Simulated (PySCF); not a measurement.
PySCF input (CCSD(T)/cc-pVDZ):

```python
from pyscf import gto, scf, mp, cc as ccmod

mol = gto.M(
    atom='''
    C    -0.00000000   -0.00000000   -0.69355328
    F     0.00000000    0.00000000    0.46236885
    ''',
    basis='cc-pvdz',
    charge=1,
    spin=0,
    verbose=4,
)

mf = scf.RHF(mol)
mf.conv_tol = 1e-10
mf.max_cycle = 100
mf.kernel()
mp2 = mp.MP2(mf, frozen=2).run()
cc = ccmod.CCSD(mf, frozen=2)
cc.max_cycle = 100
cc.kernel()
et = cc.ccsd_t()
print(f'E(CCSD(T)) = {cc.e_tot + et:.9f}')
```

Output:

```
PySCF version 2.14.0

[INPUT] verbose = 4
[INPUT] num. atoms = 2
[INPUT] num. electrons = 14
[INPUT] charge = 1
[INPUT] spin (= nelec alpha-beta = 2S) = 0
[INPUT] symmetry False subgroup None
[INPUT] Mole.unit = angstrom
[INPUT] Symbol           X                Y                Z      unit          X                Y                Z       unit  Magmom
[INPUT]  1 C      0.000000000000   0.000000000000  -0.693553280000 AA    0.000000000000   0.000000000000  -1.310625751994 Bohr   0.0
[INPUT]  2 F      0.000000000000   0.000000000000   0.462368850000 AA    0.000000000000   0.000000000000   0.873750495030 Bohr   0.0

nuclear repulsion = 24.7210159300956
number of shells = 10
number of NR pGTOs = 52
number of NR cGTOs = 28
basis = cc-pvdz
ecp = {}

******** <class 'pyscf.scf.hf.RHF'> ********
method = RHF
initial guess = minao
damping factor = 0
level_shift factor = 0
DIIS = <class 'pyscf.scf.diis.CDIIS'>
diis_start_cycle = 1
diis_space = 8
diis_damp = 0
SCF conv_tol = 1e-10
SCF conv_tol_grad = None
SCF max_cycles = 100
direct_scf = True
direct_scf_tol = 1e-13
Set gradient conv threshold to 1e-05
Initial guess from minao.
init E= -137.448920859099
  HOMO = -0.412712002140689  LUMO = 0.021503748968307  gap/eV = 11.81561
cycle= 1 E= -136.772071391251  delta_E= 0.677  |g|= 0.571  |ddm|= 1.41
  HOMO = -1.05935385786645  LUMO = -0.367443937951676  gap/eV = 18.82783
cycle= 2 E= -136.844804863989  delta_E= -0.0727  |g|= 0.206  |ddm|= 0.718
  HOMO = -0.980001802690065  LUMO = -0.287613031333515  gap/eV = 18.84086
cycle= 3 E= -136.851463709178  delta_E= -0.00666  |g|= 0.0861  |ddm|= 0.141
  HOMO = -0.974811701368177  LUMO = -0.276443608949572  gap/eV = 19.00356
cycle= 4 E= -136.852566416254  delta_E= -0.0011  |g|= 0.0104  |ddm|= 0.042
  HOMO = -0.974979139907913  LUMO = -0.275262309307652  gap/eV = 19.04026
cycle= 5 E= -136.852616408278  delta_E= -5e-05  |g|= 0.00302  |ddm|= 0.0149
  HOMO = -0.975390916974832  LUMO = -0.275645374665308  gap/eV = 19.04105
cycle= 6 E= -136.852620560287  delta_E= -4.15e-06  |g|= 0.000643  |ddm|= 0.00452
  HOMO = -0.975346657503757  LUMO = -0.275634696672808  gap/eV = 19.04013
cycle= 7 E= -136.852620765481  delta_E= -2.05e-07  |g|= 7.21e-05  |ddm|= 0.00102
  HOMO = -0.97534931261025  LUMO = -0.275640702314128  gap/eV = 19.04004
cycle= 8 E= -136.852620767063  delta_E= -1.58e-09  |g|= 3.87e-06  |ddm|= 8.23e-05
  HOMO = -0.975349422561606  LUMO = -0.275640475229355  gap/eV = 19.04005
cycle= 9 E= -136.852620767068  delta_E= -5.17e-12  |g|= 4.42e-07  |ddm|= 5.88e-06
  HOMO = -0.975349386875557  LUMO = -0.275640443646554  gap/eV = 19.04005
Extra cycle  E= -136.852620767068  delta_E= -8.53e-14  |g|= 1.51e-07  |ddm|= 5.68e-07
converged SCF energy = -136.852620767068

******** <class 'pyscf.mp.mp2.RMP2'> ********
nocc = 5, nmo = 26
frozen orbitals 2
E(RMP2) = -137.12977928972  E_corr = -0.277158522651718
E(SCS-RMP2) = -137.123060242764  E_corr = -0.270439475696098
E_corr(same-spin) = -0.0717124055607269
E_corr(oppo-spin) = -0.205446117090991

******** <class 'pyscf.cc.ccsd.CCSD'> ********
CC2 = 0
CCSD nocc = 5, nmo = 26
frozen orbitals 2
max_cycle = 100
direct = 0
conv_tol = 1e-07
conv_tol_normt = 1e-05
diis_space = 6
diis_start_cycle = 0
diis_start_energy_diff = 1e+09
Init t2, MP2 energy = -137.129779294072  E_corr(MP2) -0.277158527003865
Init E_corr(CCSD) = -0.277158527003871
cycle = 1  E_corr(CCSD) = -0.276296049459093  dE = 0.000862477545  norm(t1,t2) = 0.0737893
cycle = 2  E_corr(CCSD) = -0.290103901325402  dE = -0.0138078519  norm(t1,t2) = 0.0279519
cycle = 3  E_corr(CCSD) = -0.289669425901737  dE = 0.000434475424  norm(t1,t2) = 0.0165291
cycle = 4  E_corr(CCSD) = -0.292696058578367  dE = -0.00302663268  norm(t1,t2) = 0.00693775
cycle = 5  E_corr(CCSD) = -0.292580807075324  dE = 0.000115251503  norm(t1,t2) = 0.000607206
cycle = 6  E_corr(CCSD) = -0.2925632341223  dE = 1.7572953e-05  norm(t1,t2) = 0.000136826
cycle = 7  E_corr(CCSD) = -0.292567749918834  dE = -4.51579653e-06  norm(t1,t2) = 3.84375e-05
cycle = 8  E_corr(CCSD) = -0.292567555507958  dE = 1.94410876e-07  norm(t1,t2) = 6.97204e-06
cycle = 9  E_corr(CCSD) = -0.292567126868328  dE = 4.28639631e-07  norm(t1,t2) = 2.21678e-06
cycle = 10  E_corr(CCSD) = -0.29256716089765  dE = -3.40293224e-08  norm(t1,t2) = 7.1061e-07
CCSD converged
E(CCSD) = -137.1451879279658  E_corr = -0.2925671608976502
CCSD(T) correction = -0.00932595846933184
E(CCSD(T)) = -137.154513886
```
